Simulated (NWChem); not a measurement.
Species: BNH₃F₃; SMILES of its parts B(F)(F)F.N

```xyz
8

B      0.0000     0.0000     0.2310
F      0.9264    -0.9665     0.5548
F     -1.3002    -0.3190     0.5548
F      0.3738     1.2855     0.5548
N      0.0000     0.0000    -1.4710
H     -0.6368     0.7244    -1.8314
H     -0.3089    -0.9136    -1.8314
H      0.9457     0.1893    -1.8314
```
Atoms are numbered in this order, from 1.

Program: NWChem. Geometry: optimised at PBE-D3(BJ)/def2-SVP. Static field.

Problem. Estimate the computed values for CAM-B3LYP/aug-cc-pVDZ. Quantities: isotropic polarisability (bohr³); anisotropy (bohr³).

Solution. 
- isotropic polarisability (bohr³) = 28.1
- anisotropy (bohr³) = 2.6
